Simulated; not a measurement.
Isomers of C3H4AgBrN2 (singlet), relaxed with PBE0-D4/def2-SVP; total energies from the program at RPA@PBE/def2-TZVP.

```tsv
isomer	description	energy (Eh)
A	Ag(IH)Br (C₃H₄AgBrN₂)	-2945.79973
B	Ag(pzH)Br (C3H4AgBrN2)	-2945.79138
```

In the def2 sets Ag takes a core potential; there is no spin–orbit coupling. Correlated methods freeze 14 core orbitals; core or outer-core shells of Ag, Br are correlated, in sets that lack core-valence functions.

Q: Work out the relative energies (1 Eh = 2625.5 kJ/mol) and the Boltzmann populations at 800 K from electronic energies alone (R = 8.314 J/mol/K).

A: ΔE: A 0.0, B 21.9 kJ/mol. RT = 6.65 kJ/mol. Factors exp(−ΔE/RT): A 1, B 0.0371; sum 1.037. Populations: A 96.4 %, B 3.6 %. Zero-point energy, vibrational entropy and symmetry numbers are left out and can shift these; an error of 4 kJ/mol changes a ratio by a factor of 1.8. Over the other density-functional and correlated levels in def2 sets, the gap between A and B ranges from 14 to 22 kJ/mol.

Cost: of two timed runs behind this (inputs of 11 atoms), the shorter took 16 s of wall time and the longer 17 s, on 4 threads of Arm Neoverse V1. Launch command: `dft run in.yaml --threads 4 --pin off --events-out ev --progress --plain --max-ram 4787MiB`. The hosts were shared, and the program was a development build.
